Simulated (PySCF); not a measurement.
Here is a job for PySCF.
```python
from pyscf import gto, scf, dft

mol = gto.M(
    atom='''
C     2.045563    1.008764    0.442064
C     1.256660   -0.275514    0.048935
C     1.984165   -0.994684   -1.078785
N    -0.047423    0.093070   -0.337735
C    -1.179430    0.123946    0.501078
C    -2.119003    1.259312    0.118497
C    -1.929888   -1.235781    0.381744
H     2.136311    1.668954   -0.415799
H     1.541179    1.531375    1.249832
H     3.036859    0.712669    0.771406
H     1.194149   -0.898103    0.950435
H     1.451094   -1.902186   -1.354633
H     2.985119   -1.264995   -0.755293
H     2.075201   -0.364324   -1.960861
H    -0.183607    0.360338   -1.307603
H    -0.844128    0.211170    1.542323
H    -2.477374    1.153608   -0.903314
H    -1.611722    2.217427    0.210679
H    -2.981926    1.258728    0.778034
H    -1.273530   -2.056651    0.656302
H    -2.780179   -1.216417    1.056604
H    -2.283881   -1.379340   -0.635161
''',
    basis='3-21g',
    charge=2,
    spin=0,
    verbose=5,
)

mf = dft.RKS(mol)
mf.xc = 'tpss'
mf = mf.density_fit(auxbasis='def2-universal-jkfit')
mf.kernel()
```

**Question.** What nuclear repulsion energy does PySCF with DF-TPSS/3-21G give?

**Answer.** 335.8870 Eh

**Question.** Estimate the HOMO energy that DF-TPSS/3-21G returns for this input.

**Answer.** -18.44 eV

**Question.** Estimate the total energy that DF-TPSS/3-21G returns for this input.

**Answer.** -290.090238 Ha

**Question.** What is the computed HOMO-LUMO gap (DF-TPSS/3-21G)?

**Answer.** 1.41 eV

**Question.** Predict the number of basis functions from DF-TPSS/3-21G.

**Answer.** 93

**Question.** What is the computed Mulliken (on the basis functions themselves) charges in atom order (DF-TPSS/3-21G)?

**Answer.** C1 -0.55, C2 -0.23, C3 -0.59, N4 -0.35, C5 -0.23, C6 -0.59, C7 -0.55, H8 0.31, H9 0.31, H10 0.36, H11 0.38, H12 0.32, H13 0.34, H14 0.30, H15 0.45, H16 0.38, H17 0.30, H18 0.32, H19 0.34, H20 0.31, H21 0.36, H22 0.31
